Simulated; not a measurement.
`[AlH2][SeH]` + `NC#C[SiH3]` → `[AlH2][NH]C#C[SiH3]` + H₂Se at 400 K and 1 bar (ligand exchange at the Al–Se bond).

Calculated with an electronic-structure code (gas phase, PBE0-D4/def2-TZVP geometries, no zero-point term in ΔE). CCSD(T)/CBS is the MP2 limit (def2-TZVPP, def2-QZVPP) plus CCSD(T) − MP2 in def2-TZVPP, frozen cores. For Se outer-core shells are correlated without core-valence functions, which leaves a few kJ/mol of doubt a bond. Scalar relativity is left out up to krypton. One conformer a species, not always the lowest.

```tsv
species	CCSD(T)/CBS energy (Eh)	H − E (kJ/mol)	S (J/(mol·K))
`[AlH2][SeH]`	-2644.54675	77.0	301.5
`NC#C[SiH3]`	-422.82576	189.4	362.5
`[AlH2][NH]C#C[SiH3]`	-665.46726	208.1	417.7
H₂Se	-2401.89790	49.4	229.5
```

H − E and S are ideal-gas, rigid-rotor, harmonic terms from PBE0-D4/def2-TZVP, for one conformer and one mirror image of each species. 1 Eh = 2625.50 kJ/mol, R = 8.31446 J/(mol·K).

**Question.** By hand: ΔE, ΔH, ΔS and ΔG.

**Answer.** ΔE = (-665.46726) + (-2401.89790) − (-2644.54675) − (-422.82576) = 0.00735 Eh = 19.3 kJ/mol. Δ(H − E) = 208.1 + 49.4 − 77.0 − 189.4 = -8.9, so ΔH = 10.4 kJ/mol. ΔS = 417.7 + 229.5 − 301.5 − 362.5 = -16.8 J/(mol·K). ΔG = 10.4 − 400 × (-16.8)/1000 = 17.1 kJ/mol.

**Question.** By hand: the equilibrium constant, and the temperature at which ΔG would vanish if ΔH and ΔS stayed fixed.

**Answer.** log₁₀ K = −ΔG/(RT ln 10) = -2.2. ΔH and −TΔS have one sign here, so there is no such temperature.

TΔS isn't small against ΔH here. A doubt of 5 kJ/mol in ΔE shifts log₁₀ K by 0.7 here. Other conformers and mirror images would add mixing entropy, several J/(mol·K) or more a flexible species. Modes under 60 cm⁻¹, often nearly free rotors, make the harmonic entropy too high. These are equilibria of isolated gas molecules and say nothing of rates. Largest T1 diagnostic: 0.014 (customary marks: 0.02 for closed shells, 0.045 for open ones).

Wall-clock times of runs on species here (3 to 11 atoms): PBE0-D4/def2-TZVPP single point (4 runs), 0.56 to 3 s each; PBE0-D4/def2-TZVP relaxation (4 runs), 3.7 to 73 s each; MP2/def2-QZVPP single point (3 runs), 6.5 to 25 s each; PBE0-D4/def2-TZVP vibrational analysis (4 runs), 4.5 s to 2.5 min each. They ran on 2 to 4 threads of AMD EPYC 7R13 or Arm Neoverse V1 (where recorded). Some hosts were shared with other jobs. The program was a development build.
